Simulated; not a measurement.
Input for the program:
Input:
```yaml
crystal:
  periodic: [false, false, false]
  atoms:
    - {symbol: C, position_ang: [-0.50390000, -0.01360000, 0.01140000]}
    - {symbol: S, position_ang: [1.12520000, 0.78930000, -0.10180000]}
    - {symbol: H, position_ang: [-0.59580000, -0.52580000, 0.96380000]}
    - {symbol: H, position_ang: [-1.23950000, 0.78140000, -0.05410000]}
    - {symbol: H, position_ang: [-0.63110000, -0.70500000, -0.81550000]}
    - {symbol: H, position_ang: [1.84520000, -0.32630000, -0.00380000]}
basis:
  gaussian:
    orbitals: def2-SVP
total_charge: -1
magnetization: {spin_polarized: true, initial_magnetization: 1}
correlation: {method: ccsd_t, electrons: outside_noble_gas}
accuracy: high
```

What is the computed coupled-cluster correlation energy (without the perturbative part) (CCSD(T)/def2-SVP)?

-0.3353 Eh

What SCF-reference <S^2> does CCSD(T)/def2-SVP give?

0.759

Predict the number of basis functions from CCSD(T)/def2-SVP.

52

What is the computed T1 diagnostic (CCSD(T)/def2-SVP)?

0.030

What is the computed total energy (CCSD(T)/def2-SVP)?

-437.7578 Eh

What MP2 correlation energy does CCSD(T)/def2-SVP give?

-0.3023 Eh

A gas-phase anion may not be bound at this level; its values then depend on the basis.
